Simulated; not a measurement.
Program: an electronic-structure code.

input.yaml

```yaml
crystal:
  periodic: [false, false, false]
  atoms:
    - { symbol: Ge, position_ang: [0.000397, 0.0, 0.010974] }
    - { symbol: H, position_ang: [0.000318, 0.0, 1.522769] }
    - { symbol: Cl, position_ang: [2.002979, 0.0, -0.733554] }
    - { symbol: Cl, position_ang: [-1.000698, 1.734202, -0.734044] }
    - { symbol: Cl, position_ang: [-1.000698, -1.734202, -0.734044] }
basis:
  gaussian: { orbitals: def2-SVP }
hamiltonian:
  xc: hf
md:
  timestep: 0.5
  n_steps: 25
  ensemble: nve
  temperature: 500.0
  initial_velocities: maxwell_boltzmann
  seed: 84144
  friction: 0.01
  temperature_schedule: [{ n_steps: 10, end_temperature: 100.0 }]
```

Command:

```bash
$ dft run input.yaml --threads 1 --pin off --max-ram 2048MiB --backend cpu --events-out ev --progress --plain --runs-dir out
```

What does the program answer?

The input was rejected before any iteration.

```
Error: invalid value for `md.friction`: only applies to ensemble: nvt_langevin or npt_langevin — drop it or switch ensemble
```

Cost: the run behind this (5 atoms in its input) lasted 0.03 s of wall time on one thread of Arm Neoverse V2. The host was shared, so the time is rough. The program was a development build.
